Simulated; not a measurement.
**Nudged elastic band run: CH$_{4}$BTe, charge +1**

Input file:

```yaml
crystal:
  periodic: [false, false, false]
  atoms:
    - { symbol: B, position_ang: [-1.357226, 0.264465, -0.756221] }
    - { symbol: Te, position_ang: [-0.50692, -1.01754, 0.859685] }
    - { symbol: C, position_ang: [1.308499, -0.266924, 0.741894] }
    - { symbol: H, position_ang: [-2.51489, 0.09308, -1.007345] }
    - { symbol: H, position_ang: [-0.597278, 1.039456, -1.265052] }
    - { symbol: H, position_ang: [2.104768, -0.637945, 1.400896] }
    - { symbol: H, position_ang: [1.563037, 0.525409, 0.026142] }
total_charge: 1
basis:
  gaussian: { orbitals: def2-SVP }
hamiltonian:
  xc: pbe0
neb:
  order_check: false
  images: 7
  f_tol: 0.05
  max_iterations: 54
  initial_path: idpp
  final_atoms:
    - { symbol: B, position_ang: [-1.35720195, 0.2640593, -0.75692614] }
    - { symbol: Te, position_ang: [-0.5057327, -1.01983286, 0.85672813] }
    - { symbol: C, position_ang: [1.30883894, -0.26677163, 0.74231479] }
    - { symbol: H, position_ang: [-2.51660273, 0.09687708, -1.00364968] }
    - { symbol: H, position_ang: [-0.59650216, 1.0358189, -1.26934263] }
    - { symbol: H, position_ang: [1.56350554, 0.52581786, 0.02679563] }
    - { symbol: H, position_ang: [2.10368505, -0.63596765, 1.40407889] }
```

Command:

```bash
$ dft run input.yaml --threads 1 --pin off --max-ram 2048MiB --backend cpu --events-out ev --progress --plain --runs-dir out
```

Output, in part (warnings, iteration lines):

```
NEB end point (image 0): max|allowed force component| = 3.649e-3 eV/Å (the criterion of neb.relax_end_points is 1.000e-2)
NEB end point (image 8): max|allowed force component| = 7.812e-4 eV/Å (the criterion of neb.relax_end_points is 1.000e-2)
NEB iter   1: max|band force component| = 1.652e0 eV/Å  barrier→ = 1.4218 eV  barrier← = 1.4218 eV  Δτ_max = 0.2000 Å  (266 SCF iters)
NEB iter   2: max|band force component| = 2.570e0 eV/Å  barrier→ = 1.5422 eV  barrier← = 1.5422 eV  Δτ_max = 0.1017 Å  (227 SCF iters)
NEB iter   3: max|band force component| = 1.008e0 eV/Å  barrier→ = 1.2906 eV  barrier← = 1.2906 eV  Δτ_max = 0.0864 Å  (225 SCF iters)
NEB iter   4: max|band force component| = 4.624e-1 eV/Å  barrier→ = 1.2516 eV  barrier← = 1.2516 eV  CI = image 4  Δτ_max = 0.0099 Å  (231 SCF iters)
NEB iter   5: max|band force component| = 4.348e-1 eV/Å  barrier→ = 1.2482 eV  barrier← = 1.2482 eV  CI = image 4  Δτ_max = 0.0102 Å  (180 SCF iters)
NEB iter   6: max|band force component| = 3.842e-1 eV/Å  barrier→ = 1.2456 eV  barrier← = 1.2456 eV  CI = image 4  Δτ_max = 0.0191 Å  (184 SCF iters)
NEB iter   7: max|band force component| = 3.092e-1 eV/Å  barrier→ = 1.2418 eV  barrier← = 1.2418 eV  CI = image 4  Δτ_max = 0.0214 Å  (187 SCF iters)
NEB iter   8: max|band force component| = 2.312e-1 eV/Å  barrier→ = 1.2376 eV  barrier← = 1.2376 eV  CI = image 4  Δτ_max = 0.0172 Å  (187 SCF iters)
NEB iter   9: max|band force component| = 1.613e-1 eV/Å  barrier→ = 1.2341 eV  barrier← = 1.2341 eV  CI = image 4  Δτ_max = 0.0159 Å  (183 SCF iters)
NEB iter  10: max|band force component| = 1.166e-1 eV/Å  barrier→ = 1.2315 eV  barrier← = 1.2316 eV  CI = image 4  Δτ_max = 0.0216 Å  (181 SCF iters)
NEB iter  11: max|band force component| = 1.167e-1 eV/Å  barrier→ = 1.2286 eV  barrier← = 1.2286 eV  CI = image 4  Δτ_max = 0.0367 Å  (182 SCF iters)
NEB iter  12: max|band force component| = 1.288e-1 eV/Å  barrier→ = 1.2220 eV  barrier← = 1.2220 eV  CI = image 4  Δτ_max = 0.0184 Å  (206 SCF iters)
NEB iter  13: max|band force component| = 1.370e-1 eV/Å  barrier→ = 1.2190 eV  barrier← = 1.2191 eV  CI = image 4  Δτ_max = 0.0092 Å  (212 SCF iters)
NEB iter  14: max|band force component| = 1.338e-1 eV/Å  barrier→ = 1.2161 eV  barrier← = 1.2162 eV  CI = image 4  Δτ_max = 0.0092 Å  (183 SCF iters)
NEB iter  15: max|band force component| = 1.386e-1 eV/Å  barrier→ = 1.2137 eV  barrier← = 1.2137 eV  CI = image 4  Δτ_max = 0.0092 Å  (181 SCF iters)
NEB iter  16: max|band force component| = 1.431e-1 eV/Å  barrier→ = 1.2110 eV  barrier← = 1.2110 eV  CI = image 4  Δτ_max = 0.0184 Å  (182 SCF iters)
NEB iter  17: max|band force component| = 1.521e-1 eV/Å  barrier→ = 1.2050 eV  barrier← = 1.2051 eV  CI = image 4  Δτ_max = 0.0184 Å  (212 SCF iters)
NEB iter  18: max|band force component| = 1.636e-1 eV/Å  barrier→ = 1.1986 eV  barrier← = 1.1986 eV  CI = image 4  Δτ_max = 0.0184 Å  (215 SCF iters)
NEB iter  19: max|band force component| = 1.651e-1 eV/Å  barrier→ = 1.1910 eV  barrier← = 1.1911 eV  CI = image 4  Δτ_max = 0.0184 Å  (203 SCF iters)
NEB iter  20: max|band force component| = 2.110e-1 eV/Å  barrier→ = 1.1843 eV  barrier← = 1.1843 eV  CI = image 4  Δτ_max = 0.0184 Å  (200 SCF iters)
NEB iter  21: max|band force component| = 2.161e-1 eV/Å  barrier→ = 1.1746 eV  barrier← = 1.1746 eV  CI = image 4  Δτ_max = 0.0184 Å  (211 SCF iters)
NEB iter  22: max|band force component| = 2.458e-1 eV/Å  barrier→ = 1.1664 eV  barrier← = 1.1664 eV  CI = image 4  Δτ_max = 0.0184 Å  (209 SCF iters)
NEB iter  23: max|band force component| = 2.774e-1 eV/Å  barrier→ = 1.1568 eV  barrier← = 1.1568 eV  CI = image 4  Δτ_max = 0.0367 Å  (190 SCF iters)
NEB iter  24: max|band force component| = 3.457e-1 eV/Å  barrier→ = 1.1353 eV  barrier← = 1.1353 eV  CI = image 4  Δτ_max = 0.0735 Å  (211 SCF iters)
NEB iter  25: max|band force component| = 5.037e-1 eV/Å  barrier→ = 1.0806 eV  barrier← = 1.0806 eV  CI = image 4  Δτ_max = 0.1473 Å  (219 SCF iters)
NEB iter  26: max|band force component| = 8.337e-1 eV/Å  barrier→ = 0.9441 eV  barrier← = 0.9441 eV  CI = image 4  Δτ_max = 0.1490 Å  (219 SCF iters)
NEB iter  27: max|band force component| = 1.153e0 eV/Å  barrier→ = 0.8306 eV  barrier← = 0.8306 eV  CI = image 5  Δτ_max = 0.1481 Å  (215 SCF iters)
NEB iter  28: max|band force component| = 8.251e-1 eV/Å  barrier→ = 0.8124 eV  barrier← = 0.8124 eV  CI = image 5  Δτ_max = 0.1467 Å  (217 SCF iters)
NEB iter  29: max|band force component| = 7.975e-1 eV/Å  barrier→ = 0.7848 eV  barrier← = 0.7848 eV  CI = image 5  Δτ_max = 0.1282 Å  (220 SCF iters)
NEB iter  30: max|band force component| = 8.494e-1 eV/Å  barrier→ = 0.7770 eV  barrier← = 0.7770 eV  CI = image 5  Δτ_max = 0.0635 Å  (221 SCF iters)
NEB iter  31: max|band force component| = 6.606e-1 eV/Å  barrier→ = 0.7747 eV  barrier← = 0.7748 eV  CI = image 5  Δτ_max = 0.0541 Å  (218 SCF iters)
NEB iter  32: max|band force component| = 5.489e-1 eV/Å  barrier→ = 0.7741 eV  barrier← = 0.7741 eV  CI = image 5  Δτ_max = 0.0629 Å  (200 SCF iters)
NEB iter  33: max|band force component| = 5.382e-1 eV/Å  barrier→ = 0.7735 eV  barrier← = 0.7735 eV  CI = image 5  Δτ_max = 0.0629 Å  (196 SCF iters)
NEB iter  34: max|band force component| = 5.848e-1 eV/Å  barrier→ = 0.7731 eV  barrier← = 0.7732 eV  CI = image 5  Δτ_max = 0.0314 Å  (193 SCF iters)
NEB iter  35: max|band force component| = 6.486e-1 eV/Å  barrier→ = 0.7730 eV  barrier← = 0.7730 eV  CI = image 5  Δτ_max = 0.0159 Å  (184 SCF iters)
NEB iter  36: max|band force component| = 5.814e-1 eV/Å  barrier→ = 0.7730 eV  barrier← = 0.7730 eV  CI = image 5  Δτ_max = 0.0159 Å  (187 SCF iters)
NEB iter  37: max|band force component| = 4.540e-1 eV/Å  barrier→ = 0.7730 eV  barrier← = 0.7730 eV  CI = image 5  Δτ_max = 0.0315 Å  (196 SCF iters)
NEB iter  38: max|band force component| = 4.001e-1 eV/Å  barrier→ = 0.7730 eV  barrier← = 0.7730 eV  CI = image 5  Δτ_max = 0.0636 Å  (194 SCF iters)
NEB iter  39: max|band force component| = 6.098e-1 eV/Å  barrier→ = 0.7730 eV  barrier← = 0.7730 eV  CI = image 5  Δτ_max = 0.0637 Å  (188 SCF iters)
NEB iter  40: max|band force component| = 7.303e-1 eV/Å  barrier→ = 0.7730 eV  barrier← = 0.7730 eV  CI = image 5  Δτ_max = 0.0638 Å  (182 SCF iters)
NEB iter  41: max|band force component| = 7.848e-1 eV/Å  barrier→ = 0.7730 eV  barrier← = 0.7730 eV  CI = image 5  Δτ_max = 0.0318 Å  (184 SCF iters)
NEB iter  42: max|band force component| = 7.506e-1 eV/Å  barrier→ = 0.7730 eV  barrier← = 0.7730 eV  CI = image 5  Δτ_max = 0.0318 Å  (179 SCF iters)
NEB iter  43: max|band force component| = 6.781e-1 eV/Å  barrier→ = 0.7730 eV  barrier← = 0.7730 eV  CI = image 5  Δτ_max = 0.0318 Å  (174 SCF iters)
NEB iter  44: max|band force component| = 5.658e-1 eV/Å  barrier→ = 0.7730 eV  barrier← = 0.7730 eV  CI = image 5  Δτ_max = 0.0318 Å  (178 SCF iters)
NEB iter  45: max|band force component| = 4.185e-1 eV/Å  barrier→ = 0.7730 eV  barrier← = 0.7730 eV  CI = image 5  Δτ_max = 0.0318 Å  (175 SCF iters)
NEB iter  46: max|band force component| = 2.352e-1 eV/Å  barrier→ = 0.7730 eV  barrier← = 0.7730 eV  CI = image 5  Δτ_max = 0.0318 Å  (175 SCF iters)
NEB iter  47: max|band force component| = 1.996e-1 eV/Å  barrier→ = 0.7730 eV  barrier← = 0.7730 eV  CI = image 5  Δτ_max = 0.0318 Å  (180 SCF iters)
NEB iter  48: max|band force component| = 2.273e-1 eV/Å  barrier→ = 0.7730 eV  barrier← = 0.7730 eV  CI = image 5  Δτ_max = 0.0159 Å  (179 SCF iters)
NEB iter  49: max|band force component| = 8.251e-1 eV/Å  barrier→ = 0.7748 eV  barrier← = 0.7748 eV  CI = image 2  Δτ_max = 0.0159 Å  (174 SCF iters)
NEB iter  50: max|band force component| = 7.950e-1 eV/Å  barrier→ = 0.7748 eV  barrier← = 0.7748 eV  CI = image 2  Δτ_max = 0.0320 Å  (191 SCF iters)
NEB iter  51: max|band force component| = 2.623e-1 eV/Å  barrier→ = 0.7751 eV  barrier← = 0.7751 eV  CI = image 5  Δτ_max = 0.0637 Å  (212 SCF iters)
NEB iter  52: max|band force component| = 1.257e-1 eV/Å  barrier→ = 0.7730 eV  barrier← = 0.7730 eV  CI = image 5  Δτ_max = 0.0420 Å  (214 SCF iters)
NEB iter  53: max|band force component| = 9.266e-2 eV/Å  barrier→ = 0.7730 eV  barrier← = 0.7730 eV  CI = image 5  Δτ_max = 0.0554 Å  (201 SCF iters)
NEB iter  54: max|band force component| = 5.745e-2 eV/Å  barrier→ = 0.7730 eV  barrier← = 0.7730 eV  CI = image 5  Δτ_max = 0.0149 Å  (173 SCF iters)
Error: NEB band did not converge after 54 iterations: max|band force component| = 5.75e-2 eV/Å (threshold 5.0e-2); raise `neb.max_iterations` in a new run, which can start from the last band evaluated (`neb.initial_path`, with `crystal.atoms` and `neb.final_atoms` set to its first and last images), …
```

It did not converge within its limit. The band didn't meet its force threshold, so its energies are provisional: the largest band force was still 0.06 eV/Å, and over the last iterations the top stayed at 0.77 eV. Inner images lie below an end point, which means an intermediate or an end that isn't the lowest structure nearby. Limits of this set-up: the dipole of an ion depends on the origin.

Final band (atoms are numbered from 1 in the order of the input):

| image | path coordinate (Å) | energy (kcal/mol) | dihedral B1–Te2–C3–H7 (°) |
| --- | --- | --- | --- |
| 0 | 0.00 | 0.0 | 0 |
| 1 | 1.07 | 6.2 | 31 |
| 2 | 2.14 | 17.8 | 73 |
| 3 | 3.21 | -7.7 | 104 |
| 4 | 4.28 | -6.9 | 120 |
| 5 | 5.35 | 17.8 | 115 |
| 6 | 6.08 | 10.3 | 135 |
| 7 | 6.81 | 2.1 | 160 |
| 8 | 7.54 | 0.0 | -180 |

Run time: 37 min on 1 CPU thread of a shared host.
